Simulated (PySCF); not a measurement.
# Nonlinear optical response: SMILES CB(C=C)C, C4H9B

Cartesian coordinates in Å; atom numbers follow the order of the lines, from 1:
```xyz
14

C     1.900   -0.925   -0.723
C     1.118   -0.605    0.306
B    -0.252    0.126    0.198
C    -0.669    0.902   -1.111
C    -1.233    0.075    1.433
H     2.829   -1.464   -0.609
H     1.630   -0.674   -1.736
H     1.455   -0.915    1.291
H     0.170    1.294   -1.680
H    -1.359    1.721   -0.918
H    -1.196    0.210   -1.770
H    -1.204   -0.873    1.965
H    -0.921    0.834    2.152
H    -2.269    0.292    1.181
```

The calculation used quadratic response B3LYP/def2-SVPD first hyperpolarisability, Taylor convention, gas phase in PySCF. Geometry: GFN2-xTB.

(1) What is the first hyperpolarisability, and how does it disperse?

(2) Which lowest excitations, dipole and polarisabilities go with it?

Results:

(1) In au, Taylor convention; the vector part is βᵢ = ⅓ Σⱼ (βᵢⱼⱼ + βⱼᵢⱼ + βⱼⱼᵢ); β∥ is 3/5 of the vector part along the dipole, the dipole points from − to +:
| process | λ (nm) | β vector norm | β∥ | β HRS | depolarisation ratio |
| --- | --- | --- | --- | --- | --- |
| static β(0;0,0) | ∞ | 108.1 | 62.9 | 53.2 | 3.26 |
| second harmonic β(−2ω;ω,ω) | 1550 | 121.4 | 70.7 | 59.3 | 3.30 |
| Pockels β(−ω;ω,0) | 1550 | 112.3 | 65.3 | – | – |
| second harmonic β(−2ω;ω,ω) | 1064 | 139.5 | 81.2 | 67.5 | 3.36 |
| Pockels β(−ω;ω,0) | 1064 | 117.3 | 68.3 | – | – |
| second harmonic β(−2ω;ω,ω) | 694.3 | 208.8 | 121.7 | 98.8 | 3.50 |
| Pockels β(−ω;ω,0) | 694.3 | 131.6 | 76.6 | – | – |

(2) S1 5.40 eV (f = 0.009); S2 5.53 eV (f = 0.030); S3 6.08 eV (f = 0.245); dipole 0.38 D; isotropic α 65.0 au static, 65.3 au at 1550 nm, 65.7 au at 1064 nm, 66.3 au at 775 nm, 66.7 au at 694.3 nm, 67.9 au at 532 nm, 73.0 au at 347.1 nm.

Time and hardware: the PySCF run behind this (14 atoms in its input) took 19 s of wall time on one thread of Arm Neoverse V2, with a peak memory of 0.58 GiB. The host was shared, so the time is rough.
